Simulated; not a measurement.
`C[Si](C)(N)Cl` + NH₃ → `C[Si](C)(N)N` + HCl at 400 K and 1 bar (ligand exchange at the Si–Cl bond).

Program: an electronic-structure code. Geometries: PBE0-D4/def2-TZVP. ΔE: electronic, gas phase. CBS: MP2 limit from def2 TZ/QZ plus the TZ coupled-cluster correction, frozen cores. This one scheme is used for every species. Each species was taken in one conformer, which may not be the lowest.

```tsv
species	CCSD(T)/CBS energy (Eh)	H − E (kJ/mol)	S (J/(mol·K))
`C[Si](C)(N)Cl`	-884.60739	307.4	409.0
NH₃	-56.50880	104.2	203.1
`C[Si](C)(N)N`	-480.71189	374.0	410.4
HCl	-460.38127	29.6	195.4
```

H − E and S are ideal-gas, rigid-rotor, harmonic terms from PBE0-D4/def2-TZVP, for one conformer and one mirror image of each species. 1 Eh = 2625.50 kJ/mol, R = 8.31446 J/(mol·K).

Q: By hand: ΔE, ΔH, ΔS and ΔG.

A: ΔE = (-480.71189) + (-460.38127) − (-884.60739) − (-56.50880) = 0.02303 Eh = 60.5 kJ/mol. Δ(H − E) = 374.0 + 29.6 − 307.4 − 104.2 = -8.0, so ΔH = 52.5 kJ/mol. ΔS = 410.4 + 195.4 − 409.0 − 203.1 = -6.3 J/(mol·K). ΔG = 52.5 − 400 × (-6.3)/1000 = 55.0 kJ/mol.

Q: By hand: the equilibrium constant, and the temperature at which ΔG would vanish if ΔH and ΔS stayed fixed.

A: log₁₀ K = −ΔG/(RT ln 10) = -7.2. ΔH and −TΔS have one sign here, so there is no such temperature.

The number of gas molecules stays the same, so ΔS is small and ΔH decides. A doubt of 5 kJ/mol in ΔE shifts log₁₀ K by 0.7 here. Other conformers and mirror images would add mixing entropy, several J/(mol·K) or more a flexible species. These are equilibria of isolated gas molecules and say nothing of rates. Largest T1 diagnostic: 0.009 (customary marks: 0.02 for closed shells, 0.045 for open ones).

ΔS is within the doubt of such terms, so its sign, and with it that verdict, could turn.

Wall-clock times of runs on species here (2 to 15 atoms): PBE0-D4/def2-TZVP relaxation (4 runs), 0.65 to 30 s each; PBE0-D4/def2-TZVP vibrational analysis (4 runs), 1.5 s to 4.1 min each. They ran on 2 to 4 threads of various AMD EPYC, Arm Neoverse and Intel Xeon processors (where recorded). Some hosts were shared, so the times are rough. The program was a development build.
